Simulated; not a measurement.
A set of 12 reactions (group exchange), with CCSD(T)/CBS values in kJ/mol:

```json
{"reaction": "`ClC[SiH2][SbH2]` + `NC1CO1` → `N[SiH2][SbH2]` + `ClCC1CO1`", "ΔE": "-64.7"}
{"reaction": "`B[CH]([SiH3])[ZnH]` + `FC[SiH3]` → `FC[SiH2][ZnH]` + `BC[SiH3]`", "ΔE": "13.1"}
{"reaction": "`O[SiH2]C#[C][GeH3]` + `C[SiH2]C` → `C[SiH2]C[SiH2]O` + `C#[C][GeH3]`", "ΔE": "33.6"}
{"reaction": "`O[SiH](F)[O][GeH3]` + `CC1CC1=N` → `N=C1C[CH]1[GeH3]` + `CO[SiH](O)F`", "ΔE": "107.1"}
{"reaction": "`C=C(Cl)[TeH]` + `BC=O` → `O=CB[TeH]` + `C=CCl`", "ΔE": "-121.5"}
{"reaction": "`[CH3][Al]([NH2])[Cl]` + `[AlH3]` → `[CH3][Al]([NH2])[AlH2]` + HCl", "ΔE": "169.7"}
{"reaction": "`O[SiH](O)CCl` + SiH₄ → `O[SiH]([SiH3])CCl` + H₂O", "ΔE": "116.8"}
{"reaction": "`F[Si](F)(F)[SeH]` + `COC` → `COC[SeH]` + `F[SiH](F)F`", "ΔE": "86.4"}
{"reaction": "`C[SiH2][SiH]1C=N1` + SiH₄ → `[SiH3][SiH]1C=N1` + `C[SiH3]`", "ΔE": "0.6"}
{"reaction": "`[O]=[Nb]([OH])([F])[F]` + CH₄ → `[CH3][Nb](=[O])([OH])[F]` + H–F", "ΔE": "173.8"}
{"reaction": "`[F][Ga]([Cl])[Cl]` + `CC(C)CC(C)(C)C` → `C[C](C)(C)[Ga]([F])[Cl]` + `CC(C)CCl`", "ΔE": "117.3"}
{"reaction": "`FC(Cl)[TeH]` + `[CH3][In]([NH2])[OH]` → `[CH3][In]([NH2])[TeH]` + `OC(F)Cl`", "ΔE": "-113.9"}
```

Isolated molecules relaxed with PBE0-D4/def2-TZVP; ΔE leaves out vibrations. CCSD(T)/CBS is the MP2 limit (def2-TZVPP, def2-QZVPP) plus CCSD(T) − MP2 in def2-TZVPP, frozen cores. This one scheme is used for every species. DFT in def2-TZVPP. B3LYP here is the variant with VWN-RPA as its local correlation; programs differ in this. def2 core potentials past Kr. For Ga, Ge, In, Nb, Sb, Se, Te outer-core shells are correlated without core-valence functions, which leaves a few kJ/mol of doubt a bond. Scalar relativity is left out up to krypton. Each species was taken in one conformer, which may not be the lowest.

(1) Give the mean, mean absolute and largest difference (level minus CCSD(T)/CBS, kJ/mol) for: PBE-D4, PBE0-D4, B3LYP-D4, ωB97X-V, ωB97M-V, PBE, PBE0, B3LYP, HF/def2-TZVPP, MP2/def2-TZVPP, CCSD/def2-TZVPP, MP2/def2-QZVPP, SCS-MP2/def2-QZVPP, MP2/CBS(def2). (An estimate is asked.)

The largest T1 diagnostic in the set is 0.022, for `[O]=[Nb]([OH])([F])[F]` (customary mark 0.02).

CCSD(T)/CBS is a level of theory with its own doubt, and the functionals carry their triple-zeta basis error, so these figures describe this set and don't rank the functionals.

## Answers

(1) Computed: 
```tsv
level	mean	mean absolute	largest
PBE-D4	-4.1	8.9	-19.8
PBE0-D4	-3.6	6.9	-19.2
B3LYP-D4	0.6	4.3	16.6
ωB97X-V	1.8	4.7	19.5
ωB97M-V	2.6	5.6	13.6
PBE	-4.3	9.6	-18.5
PBE0	-3.7	7.8	-19.8
B3LYP	0.4	6.6	22.2
HF/def2-TZVPP	3.7	16.6	-36.5
MP2/def2-TZVPP	3.5	5.6	10.8
CCSD/def2-TZVPP	0.5	3.9	11.1
MP2/def2-QZVPP	3.4	4.4	12.4
SCS-MP2/def2-QZVPP	4.1	5.3	11.0
MP2/CBS(def2)	3.0	3.5	14.0
```

Wall times of runs on species here (2 to 26 atoms): PBE-D4/def2-TZVPP single point (47 runs), 0.2 to 8.6 s each on 2 to 6 threads, plus one NVIDIA H100 GPU for 3 of the runs; CCSD(T)/def2-QZVPP single point (8 runs), 0.75 to 41 s each on 2 to 4 threads, plus one NVIDIA H100 GPU for one of the runs; MP2/def2-QZVPP single point (36 runs), 3.4 to 47 s each on 2 to 6 threads, plus one NVIDIA H100 GPU for 4 of the runs; PBE0-D4/def2-TZVP vibrational analysis (37 runs), 0.8 s to 5 min each on 2 to 4 threads, plus one NVIDIA H100 GPU for 2 of the runs. They ran on various AMD EPYC, Arm Neoverse and Intel Xeon processors (where recorded). Some hosts and some GPUs were shared, and the program was a development build.
